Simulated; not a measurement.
Values are calculated unless marked as measured or tabulated.
Species: Pm3+. Configuration: [Xe] 4f4 (the NIST ground configuration).

Level of theory: Dirac Kohn-Sham, PBEsol, spin-unpolarised, spherical densities, point nucleus; open shells are shared between the two j in proportion to 2j + 1 (a radial shooting solver on a logarithmic mesh with Libxc functionals).

Energy parts (hartree):
| part | energy |
|---|---|
| total | -10022.0577 |
| kinetic | 10837.8279 |
| electron-nucleus | -24461.7744 |
| Hartree | 3826.9680 |
| exchange-correlation | -225.0791 |

Orbitals (lengths in bohr, moments of r in powers of bohr):
orbital     occ.  eigenvalue (hartree)      <r>   <1/r>  small-component weight
1s1/2          2             -1653.429  0.02318   67.42                5.13e-02
2s1/2          2             -269.6709  0.09848   15.99                1.12e-02
2p1/2          2             -255.4441  0.08246   15.97                1.13e-02
2p3/2          4             -234.8707  0.08898   14.29                1.05e-02
3s1/2          2             -59.71613   0.2603   5.801                3.50e-03
3p1/2          2             -53.61784   0.2499   5.716                3.44e-03
3p3/2          4             -49.48223   0.2625   5.294                3.23e-03
3d3/2          4             -38.87907   0.2340   5.167                3.12e-03
3d5/2          6             -37.98275   0.2379   5.061                3.06e-03
4s1/2          2             -12.78186   0.5921   2.419                1.10e-03
4p1/2          2             -10.46043   0.6070   2.314                1.03e-03
4p3/2          4              -9.55126   0.6354   2.173                9.59e-04
4d3/2          4              -5.73020   0.6793   1.956                8.04e-04
4d5/2          6              -5.56780   0.6894   1.921                7.85e-04
4f5/2    1.71429              -1.17508   0.9317   1.398                4.46e-04
4f7/2    2.28571              -1.15558   0.9416   1.384                4.39e-04
5s1/2          2              -2.54447    1.405  0.9480                2.45e-04
5p1/2          2              -1.89676    1.559  0.8452                1.99e-04
5p3/2          4              -1.76175    1.636  0.7977                1.82e-04
5d3/2          0              -0.89920    2.210  0.5794                9.97e-05
5d5/2          0              -0.88504    2.242  0.5703                9.71e-05
6s1/2          0              -0.78839    3.231  0.3986                5.66e-05
6p1/2          0              -0.62380    3.696  0.3480                4.50e-05
6p3/2          0              -0.59831    3.833  0.3348                4.25e-05

The highest occupied level is 4f7/2 at -31.445 eV. For comparison, the ionisation energy in NIST's Atomic Spectra Database is 41.2 eV (semi-empirical). In exact Kohn-Sham theory the highest level is minus the ionisation energy, but local and semilocal functionals leave it too shallow, through self-interaction and a potential that decays too fast; potentials with the right tail come closer. Summed over all electrons, <r^2> = 36.77 bohr^2, which gives a Langevin (diamagnetic) susceptibility term of -29.1 x 10^-6 cm^3/mol. The density falls to 0.001 e/bohr^3 at r = 3.34 bohr.

Beside tabulated values, note that spin-unpolarised runs miss the spin-polarisation part of the exchange energy of open shells.

The run behind this needed 0.23 s of wall time on one thread (processor not recorded).
